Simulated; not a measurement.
Basis-set extrapolation for C$_{2}$H$_{6}$Cl$_{2}$SSi$_{2}$ (`C=C[SiH](Cl)S[SiH2]Cl`) (PBE0-D4/def2-TZVP geometry, frozen core, the Gaussian-basis code of the program). Multiplicity 1, RHF reference.

```csv
,def2-TZVPP,def2-QZVPP
HF,-1973.867869,-1973.925665
MP2 correlation,-1.114846,-1.210826
CCSD(T) correlation,-1.252612,not run
```

Energies in hartree. Use E(X) = E(∞) + A·exp(−7.88·√X) for Hartree–Fock and E(X) = E(∞) + B·X^(−2.97) for correlation, with X = 3 and 4, and add CCSD(T) minus MP2 of the smaller set to the MP2 limit.

Q: What is the CCSD(T) energy at the basis-set limit?

A: HF limit: -1973.925665 + (-0.057796) × 0.13774 = -1973.93363. MP2 limit: -1.210826 + (-0.095980) × 0.74074 = -1.28192. Higher-order term: -1.252612 − (-1.114846) = -0.13777. Total: -1975.35332 hartree, 146.1 kcal/mol below CCSD(T)/def2-TZVPP.

Wall-clock time of a run on this molecule: PBE0-D4/def2-TZVP relaxation, 25 s. It ran on one NVIDIA H100 GPU, with 2 threads of AMD EPYC 7R13. Shared host and GPU; development build.
